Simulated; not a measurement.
Reactions of C7H16, SMILES `CC(C)CC(C)C`.

Computed with an electronic-structure code on PBE0-D4/def2-TZVP structures; ΔE is electronic, products minus reactants. CCSD(T)/CBS is the MP2 limit (def2-TZVPP, def2-QZVPP) plus CCSD(T) − MP2 in def2-TZVPP, frozen cores. This one scheme is used for every species. Functionals use def2-TZVPP. Elements past krypton have def2 core potentials. For Ge, In, Sn, Zr outer-core shells are correlated without core-valence functions, which leaves a few kJ/mol of doubt a bond. Scalar relativity is left out up to krypton. Each species was taken in one conformer, which may not be the lowest.

```csv
reaction,r2SCAN-D4 (kJ/mol),PBE-D4 (kJ/mol),CCSD/CBS(def2) (kJ/mol),CCSD(T)/CBS(def2) (kJ/mol)
`CC(C)CC(C)C` + `CC(C)[O][Sn][OH]` → `CC(C)[O][Sn][O]C(C)C` + `CC(C)C`,13,15,20,20
`CC(C)CC(C)C` + `[OH][Zr]([OH])([OH])[Cl]` → `CC(C)[O][Zr]([OH])([OH])[Cl]` + `CC(C)C`,10,10,17,17
`CC(C)CC(C)C` + H–F → `CC(C)CF` + propane,29,32,43,48
`CC(C)CC(C)C` + `[OH][GeH]([F])[F]` → `C[O][GeH]([F])[F]` + `CCCC(C)C`,59,58,62,64
`CC(C)CC(C)C` → `CCC(CC)CC`,13,10,12,12
`CC(C)CC(C)C` → `CCCC(C)(C)C`,-1,0,-1,-2
`CC(C)CC(C)C` + ethane → `CCC(C)CC(C)C` + CH₄,-6,-5,-5,-7
`CC(C)CC(C)C` + `C[SiH](O)Cl` → `CO[SiH](C)Cl` + `CCCC(C)C`,57,55,60,62
`CC(C)CC(C)C` → `CCC(C)C(C)C`,8,7,8,7
`CC(C)CC(C)C` + `C[O][In]([OH])[OH]` → `C[O][In]([OH])[O]C(C)C` + `CC(C)C`,20,22,28,28
```

Largest T1 diagnostic: 0.017, for `C[O][In]([OH])[OH]`.

Wall-clock times of runs on species here (2 to 26 atoms): PBE-D4/def2-TZVPP single point (22 runs), 0.2 to 19 s each on 2 to 6 threads, plus one NVIDIA H100 GPU for 10 of the runs; PBE0-D4/def2-TZVP vibrational analysis (11 runs), 1.2 s to 3.4 min each on 2 to 4 threads. They ran on various AMD EPYC, Arm Neoverse and Intel Xeon processors (where recorded). Some hosts and some GPUs were shared, and the program was a development build.
